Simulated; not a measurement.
Someone proposes this structure and relaxes it. CH3F, start shape: seesaw, trans F/H.

```xyz
5

C     -0.1113    -0.1928    -0.0541
F     -0.1113    -0.1928     1.3295
H     -0.1113    -0.1928    -1.1672
H      1.0018    -0.1928    -0.0541
H     -0.6679     0.7712    -0.0541
```
Charge 0, spin multiplicity 1.

### Question
Does this structure survive relaxation with B3LYP (VWN5)-D3(BJ)/def2-TZVP, restricted, and what comes out?

### Answer
After 8 energy evaluations the energy has fallen by 98.1 kcal/mol and the intended bonds are there, in a shape that is tetrahedral. The end point (C3v): minimum.

Final distances C1–F2 1.390 Å, C1–H3 1.091 Å, C1–H4 1.091 Å, C1–H5 1.091 Å; angles at C1 109, 109, 109, 110, 110, 110°.

Bonds are judged by distance (1.2 times the sum of covalent radii, 1.32 for bridging hydrogen, 1.5 where pieces are held stiffly; atoms across a flat four-ring of two O, N, S or halogen bridges, and doubly bridged s-block atoms, are not joined).
